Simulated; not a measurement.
All-electron atom: Hs I in [Hg] 5f14 6p5.75 6d6.25 7s2 (fractional occupations, a model configuration). Calculated with a radial shooting solver on a logarithmic mesh with Libxc functionals: scalar-relativistic Kohn-Sham, OLYP, spin-unpolarised, spherical densities, finite nucleus; Fermi nuclear charge, rms radius 5.97 fm (estimated from 0.836 A^(1/3) + 0.57 fm).

Normalised radial functions P(r) = r R(r), r in bohr:

```
   r/bohr * 6s (the largest magnitude, 1.16, reaches the edge; | marks zero)
 0.001197                             |  *
 0.001635                             |   *
 0.002233                             |   *
 0.003051                             |   *
 0.004168                             |   *
 0.005695                             |   *
 0.007842                             | *
  0.01071                             *
  0.01464                           * |
     0.02                        *    |
  0.02732                       *     |
  0.03732                         *   |
  0.05139                             |*
  0.07021                             |      *
  0.09592                             |      *
    0.131                           * |
    0.179                  *          |
   0.2446                        *    |
   0.3368                             |           *
   0.4601                             |            *
   0.6286                    *        |
   0.8588  *                          |
    1.173     *                       |
    1.616                  *          |
    2.207                          *  |
    3.016                             *
     4.12                             *
    5.628                             *
    7.689                             *
```

6s: eigenvalue -105.49 eV, 5 radial nodes at r = 0.0111, 0.0479, 0.125, 0.271, 0.567 bohr, <r> = 1.02 bohr, 90 % of the charge inside 1.44 bohr.

Cost: the run behind this took 0.27 s of wall time on one thread of Arm Neoverse N1. The host was shared with other jobs, which can slow a run.
